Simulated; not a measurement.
Reactions of C₃H₉AlO, SMILES `[CH3][Al]([CH3])[CH2]O`.

Calculated with an electronic-structure code (gas phase, PBE0-D4/def2-TZVP geometries, no zero-point term in ΔE). CCSD(T)/CBS adds triple-zeta CCSD(T) − MP2 to the extrapolated MP2 energy (def2 sets, frozen cores). This one scheme is used for every species. Functionals use def2-TZVPP. def2 core potentials past Kr. For I outer-core shells are correlated without core-valence functions, which leaves a few kJ/mol of doubt a bond. Each species was taken in one conformer, which may not be the lowest. Close contacts that the SMILES don't draw, and that count in the energies: S···Al 2.52 Å in `[CH3][Al]([CH3])[CH2]S`.

```json
{"reaction": "`[CH3][Al]([CH3])[CH2]O` + HCl → `[CH3][Al]([CH3])[Cl]` + CH₃OH", "CCSD(T)/CBS(def2) (kcal/mol)": "?"}
{"reaction": "`[CH3][Al]([CH3])[CH2]O` → `C[CH](C)[AlH][OH]`", "CCSD(T)/CBS(def2) (kcal/mol)": "-37.4"}
{"reaction": "`[CH3][Al]([CH3])[CH2]O` → `C[CH2][Al]([CH3])[OH]`", "CCSD(T)/CBS(def2) (kcal/mol)": "-50.2"}
{"reaction": "`[CH3][Al]([CH3])[CH2]O` + `CC(C)S` → `CC(C)[S][Al]([CH3])[CH3]` + CH₃OH", "CCSD(T)/CBS(def2) (kcal/mol)": "-34.8"}
{"reaction": "`[CH3][Al]([CH3])[CH2]O` + `CC(I)CF` → `[CH3][Al]([I])[CH2]O` + `CC(C)CF`", "CCSD(T)/CBS(def2) (kcal/mol)": "-40.7"}
{"reaction": "`[CH3][Al]([CH3])[CH2]O` + H₂S → `[CH3][Al]([CH3])[CH2]S` + H₂O", "CCSD(T)/CBS(def2) (kcal/mol)": "-21.5"}
{"reaction": "`[CH3][Al]([CH3])[CH2]O` + `OB(O)O` → `[CH3][Al]([CH3])[O]B(O)O` + CH₃OH", "CCSD(T)/CBS(def2) (kcal/mol)": "?"}
{"reaction": "`[CH3][Al]([CH3])[CH2]O` → `CO[CH2][AlH][CH3]`", "CCSD(T)/CBS(def2) (kcal/mol)": "?"}
{"reaction": "`[CH3][Al]([CH3])[CH2]O` → `C[CH]([AlH2])CO`", "CCSD(T)/CBS(def2) (kcal/mol)": "17.0"}
{"reaction": "`[CH3][Al]([CH3])[CH2]O` + `IC1CO1` → `[CH3][Al]([I])[CH2]O` + `CC1CO1`", "CCSD(T)/CBS(def2) (kcal/mol)": "-45.0"}
```

Fill in the missing values. (Best estimate.)

The calculation gave: `[CH3][Al]([CH3])[CH2]O` + HCl → `[CH3][Al]([CH3])[Cl]` + CH₃OH: -48.6 kcal/mol; `[CH3][Al]([CH3])[CH2]O` + `OB(O)O` → `[CH3][Al]([CH3])[O]B(O)O` + CH₃OH: -42.5 kcal/mol; `[CH3][Al]([CH3])[CH2]O` → `CO[CH2][AlH][CH3]`: +19.7 kcal/mol.

Largest T1 diagnostic: 0.012, for `OB(O)O`.

Wall times of runs on species here (2 to 20 atoms): PBE0-D4/def2-TZVPP single point (20 runs), 0.2 to 5 s each on 2 to 4 threads, plus one NVIDIA H100 GPU for 2 of the runs; PBE0-D4/def2-TZVP relaxation (20 runs), 0.6 s to 2.1 min each on 2 to 4 threads, plus one NVIDIA H100 GPU for 2 of the runs; CCSD(T)/def2-TZVPP single point (20 runs), 0.25 s to 14 min each on 2 to 4 threads, plus one NVIDIA H100 GPU for 3 of the runs; PBE0-D4/def2-TZVP vibrational analysis (14 runs), 0.8 s to 4.5 min each on 2 to 4 threads. They ran on various AMD EPYC, Arm Neoverse and Intel Xeon processors (where recorded). Some hosts and some GPUs were shared with other jobs. The program was a development build.
